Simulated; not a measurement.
Input (B3LYP-D3(BJ)/def2-TZVP):

Input:
```yaml
crystal:
  periodic: [false, false, false]
  atoms:
    - {symbol: Sc, position_ang: [0.46117271, 0.00113460, -0.06502133]}
    - {symbol: F, position_ang: [-0.43341286, 1.20614469, -1.00576174]}
    - {symbol: F, position_ang: [-0.06930500, -1.26325955, 1.05384494]}
basis:
  gaussian:
    orbitals: def2-TZVP
hamiltonian:
  xc: b3lyp
  dispersion: d3bj
total_charge: 1
relax: {f_tol: 0.002, max_steps: 150}
```

End of the output:

```
these checks for a lower state are left out or cut short: starts, cluster_reference, orbital_swaps, neighbouring_geometries, increment
integrals: 0.03 GiB planned
865 factors; their error is unknown
mean field: 0.32 GiB planned
mean field -26133.03851980 eV, -960.3714519931 hartree, gradient 2.1e-5 eV, S^2 0.000000; 0 other end points of the search recorded, 0 dependent functions left out
the calculation of the forces begins
reference -26133.03874106 eV, -960.3714601239 hartree; 19, 19 occupied and 88, 88 virtual orbitals, 865 factors
relax step   2: F+E_penalty+E_count = -26133.08689048 eV  Δ(F+E_penalty+E_count) = -5.575e-2 eV  max|allowed force component| = 2.244e-1 eV/Å  Δτ_max = 0.0631 Å  (37 SCF iters, accepted)
these checks for a lower state are left out or cut short: starts, cluster_reference, orbital_swaps, neighbouring_geometries, increment
integrals: 0.03 GiB planned
865 factors; their error is unknown
mean field: 0.32 GiB planned
mean field evaluation 32: about -26133.0582 eV, gradient 4.6e-4 eV
mean field -26133.05821208 eV, -960.3721756710 hartree, gradient 2.1e-5 eV, S^2 0.000000; 0 other end points of the search recorded, 0 dependent functions left out
the calculation of the forces begins
reference -26133.05843536 eV, -960.3721838764 hartree; 19, 19 occupied and 88, 88 virtual orbitals, 865 factors
relax step   3: F+E_penalty+E_count = -26133.10748660 eV  Δ(F+E_penalty+E_count) = -2.060e-2 eV  max|allowed force component| = 9.894e-1 eV/Å  Δτ_max = 0.1358 Å  (37 SCF iters, accepted)
these checks for a lower state are left out or cut short: starts, cluster_reference, orbital_swaps, neighbouring_geometries, increment
integrals: 0.03 GiB planned
865 factors; their error is unknown
mean field: 0.32 GiB planned
mean field -26133.07985403 eV, -960.3729709978 hartree, gradient 7.1e-6 eV, S^2 0.000000; 0 other end points of the search recorded, 0 dependent functions left out
the calculation of the forces begins
reference -26133.08007448 eV, -960.3729790992 hartree; 19, 19 occupied and 88, 88 virtual orbitals, 865 factors
relax step   4: F+E_penalty+E_count = -26133.12905473 eV  Δ(F+E_penalty+E_count) = -2.157e-2 eV  max|allowed force component| = 5.130e-2 eV/Å  Δτ_max = 0.0387 Å  (33 SCF iters, accepted)
these checks for a lower state are left out or cut short: starts, cluster_reference, orbital_swaps, neighbouring_geometries, increment
integrals: 0.03 GiB planned
865 factors; their error is unknown
mean field: 0.32 GiB planned
mean field -26133.07992295 eV, -960.3729735307 hartree, gradient 8.1e-6 eV, S^2 0.000000; 0 other end points of the search recorded, 0 dependent functions left out
the calculation of the forces begins
reference -26133.08014355 eV, -960.3729816377 hartree; 19, 19 occupied and 88, 88 virtual orbitals, 865 factors
relax step   5: F+E_penalty+E_count = -26133.12911622 eV  Δ(F+E_penalty+E_count) = -6.149e-5 eV  max|allowed force component| = 1.702e-3 eV/Å  Δτ_max = 0.0009 Å  (26 SCF iters, accepted)
integrals: 0.03 GiB planned
865 factors; their error is unknown
mean field: 0.32 GiB planned
mean field evaluation 64: about -26133.0799 eV, gradient 2.8e-4 eV
mean field -26133.07992295 eV, -960.3729735307 hartree, gradient 7.9e-6 eV, S^2 0.000000; 1 other end points of the search recorded, 0 dependent functions left out
the calculation of the forces begins
reference -26133.08014355 eV, -960.3729816377 hartree; 19, 19 occupied and 88, 88 virtual orbitals, 865 factors
Total energy: -26133.12933682 eV, -960.3747894570 hartree
Atom 0 at     0.620654     0.008297    -0.085394 Å, force     0.001098     0.000130    -0.000208 eV/Å
Atom 1 at    -0.497937     1.100360    -0.910346 Å, force    -0.000755     0.001572    -0.001264 eV/Å
Atom 2 at    -0.164261    -1.164638     0.978802 Å, force    -0.000343    -0.001702     0.001472 eV/Å
Dipole moment:     1.309111     0.055616    -0.164534 e Å
```
